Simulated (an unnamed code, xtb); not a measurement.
One start relaxed at several levels (xtb for GFN2-xTB, else the unnamed code in def2-TZVP; the unnamed code runs restricted): CH10Si3 (intended: SMILES C[SiH]([SiH3])[SiH3]), torsions set: H5-C1-Si2-Si3 = 180 deg, Si4-Si2-Si3-H9 = -60 deg, Si3-Si2-Si4-H12 = -120 deg.

```xyz
14

C     -1.5634    -0.9484    -0.4474
Si     0.1782    -0.5755     0.1088
Si     1.2742     0.4642    -1.5338
Si     0.1155     0.7535     1.9004
H     -2.1089    -1.4652     0.3685
H     -2.0822    -0.0003    -0.6972
H     -1.5332    -1.6012    -1.3440
H      0.8676    -1.8292     0.4470
H      0.5784     1.7153    -1.8688
H      2.6425     0.7644    -1.0874
H      1.3222    -0.4092    -2.7157
H      0.7809     0.0831     3.0271
H     -1.2846     1.0374     2.2483
H      0.8128     2.0110     1.5941
```
Charge 0, spin multiplicity 1.

Saddle points are followed down their imaginary modes. Bonds are judged by distance (1.2 times the sum of covalent radii, 1.32 for bridging hydrogen, 1.5 where pieces are held stiffly; atoms across a flat four-ring of two O, N, S or halogen bridges, and doubly bridged s-block atoms, are not joined).

```tsv
level	first stationary point	lowering from it (kcal/mol)	final structure	point group	C–Si bonds (Å)	Si–Si bonds (Å)	C–H bonds (Å)	lowest mode (cm⁻¹)	rough cost (core-s, shared machine)
GFN2-xTB	probably a shallow saddle point (33i cm⁻¹; another run reaches a lower structure with the same bonds)	0.1	same bonds	Cs	1.911	2.323 to 2.324	1.087	27	-
PBE	minimum	0.0	same bonds	Cs	1.897	2.352	1.099	84	700
PBE0	minimum	0.0	same bonds	Cs	1.885	2.344	1.092	84	1000
```
